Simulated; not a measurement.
Species: Tb I. Configuration: [Kr] 4d10 4f9.5 5s2 5p5.5 6s2 (fractional occupations, a model configuration). Calculated with a radial shooting solver on a logarithmic mesh with Libxc functionals: Dirac Kohn-Sham, exchange-only PBE, spin-unpolarised, spherical densities, finite nucleus; open shells fill j = l - 1/2 first; Fermi nuclear charge, rms radius 5.06 fm.

Normalised radial functions P(r) = r R(r) (large component), r in bohr:

r           6p1/2
0.00107    0.0007
0.001256   0.0008
0.001473   0.0009
0.001743   0.0012
0.002045   0.0014
0.0024     0.0017
0.002839   0.0021
0.003332   0.0026
0.00391    0.0033
0.004625   0.0041
0.005428   0.0051
0.006421   0.0064
0.007535   0.0080
0.008842   0.0099
0.01046    0.0124
0.01227    0.0152
0.0144     0.0186
0.01704    0.0226
0.02       0.0269
0.02347    0.0315
0.02776    0.0362
0.03257    0.0400
0.03823    0.0425
0.04522    0.0428
0.05307    0.0397
0.06227    0.0323
0.07367    0.0193
0.08645    0.0022
0.1014    -0.0181
0.12      -0.0396
0.1408    -0.0556
0.1666    -0.0619
0.1955    -0.0534
0.2294    -0.0293
0.2714     0.0092
0.3185     0.0497
0.3737     0.0813
0.4421     0.0917
0.5188     0.0724
0.6088     0.0261
0.7202    -0.0399
0.8452    -0.1022
0.9918    -0.1470
1.173     -0.1611
1.377     -0.1372
1.616     -0.0789
1.911      0.0102
2.243      0.1089
2.632      0.2084
3.114      0.3011
3.654      0.3685
4.322      0.4098
5.072      0.4180
5.952      0.3989
7.041      0.3554
8.263      0.2966
9.697      0.2266
11.47      0.1525
13.46      0.0933
15.8       0.0508
18.69      0.0236
21.93      0.0099

6p1/2 (empty): eigenvalue -0.933 eV, 4 radial nodes at r = 0.0880, 0.262, 0.653, 1.88 bohr, <r> = 6.36 bohr, 90 % of the charge inside 9.90 bohr.

Time and hardware: the run behind this needed 0.22 s of wall time on one thread of Arm Neoverse V2. The host was shared with other jobs.
